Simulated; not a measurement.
Valence configurations of Cn (all share [Rn]). Method: scalar-relativistic Kohn-Sham, SCAN, spin-polarised, spherical densities, finite nucleus; open shells are filled with parallel spins first (spin-orbit coupling, left out, can overturn this in heavy ions); meta-GGA in the generalised Kohn-Sham scheme; Fermi nuclear charge, rms radius 6.07 fm (estimated from 0.836 A^(1/3) + 0.57 fm); computed with a radial shooting solver on a logarithmic mesh with Libxc functionals. Energies are relative to 5f14 6d10 7s2; eigenvalues in eV for spin up.

[
 {"valence": "5f14 6d10 7s2", "E (eV)": "0.000", "moment (Bohr magnetons)": "0", "e(5f)": "-73.111", "e(6d)": "-8.353", "e(7p)": "-", "e(7s)": "-9.517"},
 {"valence": "5f14 6d9.5 7s2 7p0.5", "E (eV)": "3.962", "moment (Bohr magnetons)": "1", "e(5f)": "-75.460", "e(6d)": "-10.370", "e(7p)": "-1.775", "e(7s)": "-11.055"},
 {"valence": "5f14 6d10 7s1.5 7p0.5", "E (eV)": "4.372", "moment (Bohr magnetons)": "1", "e(5f)": "-74.425", "e(6d)": "-9.643", "e(7p)": "-1.755", "e(7s)": "-10.770"},
 {"valence": "5f14 6d9 7s2 7p1", "E (eV)": "8.230", "moment (Bohr magnetons)": "2", "e(5f)": "-77.638", "e(6d)": "-12.182", "e(7p)": "-2.630", "e(7s)": "-12.367"},
 {"valence": "5f14 6d10 7s1 7p1", "E (eV)": "8.571", "moment (Bohr magnetons)": "2", "e(5f)": "-75.485", "e(6d)": "-10.703", "e(7p)": "-2.561", "e(7s)": "-11.771"},
 {"valence": "5f14 6d8.5 7s2 7p1.5", "E (eV)": "12.841", "moment (Bohr magnetons)": "3", "e(5f)": "-79.820", "e(6d)": "-13.980", "e(7p)": "-3.302", "e(7s)": "-13.504"},
 {"valence": "5f14 6d10 7s0.5 7p1.5", "E (eV)": "13.330", "moment (Bohr magnetons)": "2", "e(5f)": "-76.588", "e(6d)": "-11.772", "e(7p)": "-3.139", "e(7s)": "-13.006"},
 {"valence": "5f14 6d8 7s2 7p2", "E (eV)": "17.911", "moment (Bohr magnetons)": "4", "e(5f)": "-81.997", "e(6d)": "-15.749", "e(7p)": "-3.787", "e(7s)": "-14.597"},
 {"valence": "5f13 6d10 7s2 7p1", "E (eV)": "76.750", "moment (Bohr magnetons)": "2", "e(5f)": "-84.605", "e(6d)": "-12.983", "e(7p)": "-2.603", "e(7s)": "-12.518"}
]

A standard periodic table (an extrapolation for this element) lists [Rn] 5f14 6d10 7s2 as the ground configuration; this level of theory agrees among the configurations tried. The energies are those of spherical high-spin densities, not of single terms.

Cost: 9 timed runs behind this took 0.45 to 0.46 s of wall time each (median 0.46 s), on one thread (processor not recorded).
